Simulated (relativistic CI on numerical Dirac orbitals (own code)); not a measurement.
Cubic crystal-field splitting of No3+ by operator equivalents

Problem. No3+ (5f13) sits in a cubic field with the Wybourne parameters B⁴₀ = -4650 and B⁶₀ = 1030 cm⁻¹. Find the levels of its ground J multiplet, neglecting the mixing with the other J.

Working.
1. One f hole has the ground level ²F7/2 with g_J = 8/7 and the Stevens factors β = −2/1155 and γ = 4/27027.
2. Stevens form: B₄ = β B⁴₀/8 = 1.0065 and B₆ = γ B⁶₀/16 = 0.00953 cm⁻¹, in H = B₄(O₄⁰ + 5O₄⁴) + B₆(O₆⁰ − 21O₆⁴).
3. For J = 7/2 the eigenvalues are E(Γ6) = 840B₄ − 25200B₆ = 605.4, E(Γ7) = −1080B₄ − 15120B₆ = -1231.1 and E(Γ8) = 120B₄ + 20160B₆ = 312.9 cm⁻¹.
4. Order and energies above the lowest: Γ7 0.0, Γ8 1543.9, Γ6 1836.4 cm⁻¹. A Γ7 ground doublet has the isotropic |g| = 3.429.

Check. Diagonalising spin-orbit coupling (free-ion gap 18121 cm⁻¹, from a Dirac-Coulomb-Breit calculation) and field together in all 14 states gives Γ7 0.0, Γ8 1618.5, Γ6 1913.6 cm⁻¹, with |g| = 3.494. The other multiplet starts at 18620 cm⁻¹; the differences from the hand values come from J mixing and grow with the ratio of the field to that gap.
